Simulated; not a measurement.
Relative stability

The two ends of one reaction step of CH$_{8}$AsBO$_{2}$, closed shell (PBE0-D4/def2-TZVP).

A:

```tsv
atom	x (Å)	y (Å)	z (Å)
B1	-0.4246	0.2525	-1.4320
C2	0.3161	-0.9228	1.8547
O3	0.0077	-0.9204	-1.9553
O4	-1.7245	0.3508	-1.0321
H5	0.6884	0.0799	2.0638
As6	0.9047	1.8200	-1.4247
H7	0.4509	-1.5518	2.7343
H8	-0.7428	-0.8720	1.6021
H9	0.8690	-1.3448	1.0158
H10	-0.6851	-1.5901	-1.9687
H11	-1.9525	1.1958	-0.6414
H12	1.9594	1.0479	-0.6535
H13	0.3333	2.4552	-0.1631
```

B:

B1  (-1.010, -0.762, -0.275)
C2  (-0.244, -1.181, 1.030)
O3  (-1.452, -1.661, -1.212)
O4  (-1.256, 0.556, -0.522)
H5  (1.901, 0.954, -0.422)
As6  (1.467, 2.381, -0.715)
H7  (-0.040, -0.326, 1.676)
H8  (-0.812, -1.917, 1.609)
H9  (0.714, -1.650, 0.785)
H10  (-1.254, -2.572, -0.991)
H11  (-1.716, 0.687, -1.356)
H12  (2.820, 2.937, -0.282)
H13  (0.882, 2.555, 0.676)
(Å)

Basis: def2-TZVPP; cores frozen in the correlated methods. Filled d shells of the heavier atoms are correlated. The def2 sets are not built for correlating such inner shells, so the correlated values are less sure here. B3LYP uses VWN-RPA correlation.

**Question.** Which structure is lower at CCSD(T), and by how much? (Judge from chemistry; the value comes from the calculation.)

**Answer.** Computed: A, by 4.4 kJ/mol (electronic energy, against the other). By their contacts, A is a complex of BAsH₄O₂ ([OH][B]([OH])[AsH2]) + CH₄ and B is a complex of CH₅BO₂ ([CH3][B]([OH])[OH]) + AsH₃.

**Question.** Do the other methods give the same order? (A judgement: the text doesn't fix the answer.)

**Answer.** Computed: Not all: B97M-V, CAM-B3LYP-D4, HF give the other order.

| method | E(B) − E(A) (kJ/mol) |
| --- | --- |
| SPW92 | 0.5 |
| PBE-D4 | 7.5 |
| BLYP-D4 | 4.8 |
| r2SCAN-D4 | 5.6 |
| B97M-V | -1.4 |
| PBE0-D4 | 5.3 |
| B3LYP-D4 | 3.0 |
| r2SCAN0-D4 | 4.0 |
| BHLYP-D4 | 0.6 |
| CAM-B3LYP-D4 | -0.6 |
| wB97X-V | 2.6 |
| wB97M-V | 1.1 |
| B2PLYP | 3.6 |
| PBE-QIDH | 5.0 |
| RPA on PBE | 3.8 |
| HF | -3.8 |
| MP2 | 8.3 |
| CCSD | 2.3 |
| CCSD(T) | 4.4 |

No T1 diagnostic of these runs exceeds 0.012.

Labels in which every atom is bracketed show which atoms are joined, not bond orders.

For scale, one of the runs: CCSD(T)/def2-TZVPP, 284 basis functions, launched by `dft run in.yaml --threads 8 --pin off --events-out ev --progress --plain --max-ram 19148MiB`. The run took 4.9 min on 8 CPU threads of an Arm Neoverse V1 (shared host), with 8.6 GiB of host memory at its peak.
